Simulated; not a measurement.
Fm I, 100 electrons, occupied as [Rn] 5f12 7s2. All-electron calculation, scalar-relativistic Kohn-Sham, PBE, spin-unpolarised, spherical densities, point nucleus. Program: a radial shooting solver on a logarithmic mesh with Libxc functionals.

Radial electron density D(r) = 4 pi r^2 rho(r):

r (bohr)  D(r) (e/bohr)
0.003227          110.6
0.004516          134.3
0.00637           148.1
0.008913          145.4
0.01257           132.1
0.01759           132.3
0.02462           164.5
0.03473           200.3
0.0486            184.2
0.06855           160.2
0.09592           192.8
0.1342            170.5
0.1893            127.0
0.2649            146.8
0.3708            85.78
0.523             52.02
0.7318            44.60
1.032             24.40
1.445             12.69
2.021             4.680
2.851             1.398
3.99             0.6191
5.583            0.2029
7.876           0.02696
11.02          0.001137

D(r) has 5 maxima, at r = 0.00712, 0.0373, 0.106, 0.255, 0.558 bohr, and minima at 0.0150, 0.0659, 0.183, 0.540 bohr, inside which lie 1.81, 10.69, 30.16, 64.36 electrons.

Time and hardware: the calculation behind this took 0.3 s on one thread (processor not recorded).
